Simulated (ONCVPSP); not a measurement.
# Cutoff test, caesium, ONCV

ONCVPSP 4.0.1 input, shortened (lines: element, Z, core and valence counts, functional; n l f; lmax; l rc ep ncon nbas qcut; lloc lpopt rc5 dvloc0; l nproj debl; icmod fcfact rcfact), LDA (Perdew-Zunger), scalar-relativistic:

```
  Cs 55.00    9    3        3      upf
    1    0    2.00
    2    0    2.00
    2    1    6.00
    3    0    2.00
    3    1    6.00
    3    2   10.00
    4    0    2.00
    4    1    6.00
    4    2   10.00
    5    0    2.00
    5    1    6.00
    6    0    1.00
    2
    0    2.90    0.00    4    7    4.40
    1    2.60    0.00    4    7    6.40
    2    2.20    0.12    3    6    3.80
    4    5    1.65    2.00
    0    2    0.60
    1    1    2.70
    2    3    3.70
    0    0.00    0.00
```

Q: For each optimised wave give the share of its norm inside rc, the residual kinetic energy above qcut (Ha) and the cutoffs (Ha) for errors of 10, 1, 0.1 and 0.01 mHa per electron.

A:

```tsv
wave	norm inside rc	residual KE	10 mHa	1 mHa	0.1 mHa	0.01 mHa
5s	0.959	5.1e-07	3.5	5.8	7.2	8.5
6s	0.057	8.4e-07	1.3	4.9	6.9	8.4
5p	0.784	2.4e-08	5.9	10.2	12.9	15.3
d projector 1	0.291	5.8e-06	3.2	4.6	5.8	7.3
d projector 2	0.110	3.5e-03	7.0	9.4	17.9	32.6
d projector 3	0.116	9.8e-01	13.6	24.2	54.3	105.1
```

The occupied waves need 10 Ha and 13 Ha for 1 and 0.1 mHa. Note: no bound ghost flagged; GHOST(+) flagged for s at 55.2 eV.

Time and hardware: the ONCVPSP run behind this took 3.4 s of wall time on one thread (processor not recorded).
